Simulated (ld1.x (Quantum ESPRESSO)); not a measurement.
## Scattering properties, PAW potential for Au (Z = 79)

```json
{
 "Element": "gold",
 "Generator": "ld1.x (Quantum ESPRESSO) 7.5",
 "Type": "PAW",
 "Functional": "PBE",
 "Relativity": "scalar-relativistic",
 "Frozen core": "[Kr] 4d10 4f14 5s2",
 "Valence charge": "17",
 "Reference configuration": "5p6 5d10 6s0 6p0 (charge +1)",
 "Partial waves": "6s (bound, empty): rcut 1.60, rcutus 2.15 bohr; 6s channel at 2.85 Ry: rcut 1.60, rcutus 2.15 bohr; 5p (bound): rcut 1.80, rcutus 1.90 bohr; 6p (bound, empty): rcut 1.80, rcutus 1.90 bohr; 5d (bound): rcut 1.75, rcutus 1.85 bohr; 5d channel at -0.2 Ry: rcut 1.75, rcutus 1.85 bohr",
 "Local potential": "all-electron potential smoothed inside 1.65 bohr (lloc = -1)",
 "Core correction": "a·sin(br)/r model core, default radius (ld1.x builds one for every PAW set, though the input has nlcc=.false.)",
 "Augmentation charge": "BESSEL, radius 1.35 bohr"
}
```

The phase is arctan(r·u′/u) with u = r·R(r), unwrapped; energies in Ry, scanned from -7 to 5 Ry. A pole is an energy at which the radial function vanishes at the test radius. The pseudo phase is shifted by a multiple of π to meet the all-electron one at the reference energy, and phase errors are pseudo minus all-electron; the curves can meet again beyond the range given. Levels narrower than the energy grid can be missing from the lists of poles. Where the grid stepped over a known ghost or core level, its pole and its step of π were put in at the level’s energy.

Problem. For each channel, where are the poles, and over which energies does the pseudopotential scatter like the atom?

Solution.

```csv
channel,radius (bohr),reference energy (Ry),"poles, all-electron","poles, pseudo",unbroken range about the reference energy with phases within 0.05 rad,phase error 1 Ry above the reference energy (rad)
s,2.34,-0.97,2.11,"-6.11, 2.11",above -6.1,-0.000
p,2.34,-0.49,"-4.94, 4.26","-4.93, -3.64, 3.65",-3.4 to 4.7,-0.037
d,2.34,-1.13,-0.55,-0.55,the whole range,-0.000
```

Note: ghost state, extra bound levels that the all-electron valence spectrum of the same l lacks: s at -83.1 eV (p not tested). A true bound ghost makes a file unfit for plane-wave use. Its overlap operator is not positive definite in a basis up to 400 Ry (lowest eigenvalue p -0.59), so the file is unfit for use: the generalised eigenproblem breaks down once the basis is large enough, and its test numbers describe a broken file.

Phases in the d channel:

| E (Ry) | all-electron | pseudo |
| --- | --- | --- |
| -7.00 | 1.400 | 1.400 |
| -6.74 | 1.396 | 1.396 |
| -6.48 | 1.392 | 1.392 |
| -6.22 | 1.388 | 1.388 |
| -5.96 | 1.383 | 1.383 |
| -5.70 | 1.378 | 1.378 |
| -5.44 | 1.373 | 1.373 |
| -5.18 | 1.367 | 1.367 |
| -4.92 | 1.360 | 1.360 |
| -4.66 | 1.352 | 1.352 |
| -4.40 | 1.344 | 1.344 |
| -4.14 | 1.334 | 1.334 |
| -3.88 | 1.323 | 1.323 |
| -3.62 | 1.309 | 1.309 |
| -3.36 | 1.293 | 1.293 |
| -3.10 | 1.274 | 1.273 |
| -2.84 | 1.248 | 1.248 |
| -2.58 | 1.213 | 1.213 |
| -2.32 | 1.163 | 1.163 |
| -2.06 | 1.081 | 1.081 |
| -1.80 | 0.919 | 0.919 |
| -1.54 | 0.489 | 0.489 |
| -1.28 | -0.603 | -0.604 |
| -1.02 | -1.257 | -1.257 |
| -0.76 | -1.480 | -1.480 |
| -0.50 | -1.587 | -1.587 |
| -0.24 | -1.654 | -1.654 |
| 0.02 | -1.703 | -1.703 |
| 0.28 | -1.744 | -1.744 |
| 0.54 | -1.783 | -1.783 |
| 0.80 | -1.822 | -1.822 |
| 1.06 | -1.864 | -1.865 |
| 1.32 | -1.913 | -1.914 |
| 1.58 | -1.973 | -1.974 |
| 1.84 | -2.051 | -2.052 |
| 2.10 | -2.157 | -2.159 |
| 2.36 | -2.313 | -2.317 |
| 2.62 | -2.550 | -2.558 |
| 2.88 | -2.907 | -2.921 |
| 3.14 | -3.352 | -3.370 |
| 3.40 | -3.747 | -3.764 |
| 3.66 | -4.020 | -4.034 |
| 3.92 | -4.196 | -4.208 |
| 4.18 | -4.314 | -4.324 |
| 4.44 | -4.396 | -4.405 |
| 4.70 | -4.457 | -4.465 |
| 4.96 | -4.503 | -4.511 |

The calculation behind this took 3.6 s of wall time on one thread (processor not recorded).
